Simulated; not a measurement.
In(PMe3)Cl3 (C3H9Cl3InP). Total charge 0; singlet. Geometry PBE0-D4/def2-SVP; atoms count from 1.

```tsv
atom	x (Å)	y (Å)	z (Å)
In1	0.116	-2.273	-0.865
P2	-0.003	0.141	0.052
C3	-1.140	1.166	-0.926
C4	-0.594	0.164	1.769
C5	1.621	0.954	0.026
H6	-1.220	2.188	-0.525
H7	-2.128	0.682	-0.927
H8	-0.775	1.200	-1.964
H9	-1.597	-0.289	1.798
H10	0.080	-0.459	2.376
H11	-0.633	1.185	2.177
H12	2.314	0.368	0.648
H13	1.998	0.943	-1.008
H14	1.569	1.989	0.397
Cl15	1.100	-1.869	-2.977
Cl16	-2.187	-2.816	-0.835
Cl17	1.479	-3.274	0.787
```

In the def2 sets In takes a core potential; there is no spin–orbit coupling.

Question: Estimate the Mulliken populations from the PBE0/def2-TZVP orbitals of the program.

Answer: 
| atom | charge (e) |
| --- | --- |
| In1 | 0.91 |
| P2 | 0.07 |
| C3 | -0.40 |
| C4 | -0.40 |
| C5 | -0.40 |
| H6 | 0.15 |
| H7 | 0.18 |
| H8 | 0.17 |
| H9 | 0.17 |
| H10 | 0.18 |
| H11 | 0.15 |
| H12 | 0.17 |
| H13 | 0.18 |
| H14 | 0.15 |
| Cl15 | -0.42 |
| Cl16 | -0.42 |
| Cl17 | -0.42 |
Mulliken values depend strongly on the basis.

Question: And the Mayer bond orders between heavy atoms (over 0.3)?

Answer: In1–P2 0.56 (2.58 Å); In1–Cl15 0.88 (2.36 Å); In1–Cl16 0.87 (2.37 Å); In1–Cl17 0.88 (2.37 Å); P2–C3 1.03 (1.82 Å); P2–C4 1.03 (1.82 Å); P2–C5 1.03 (1.82 Å).
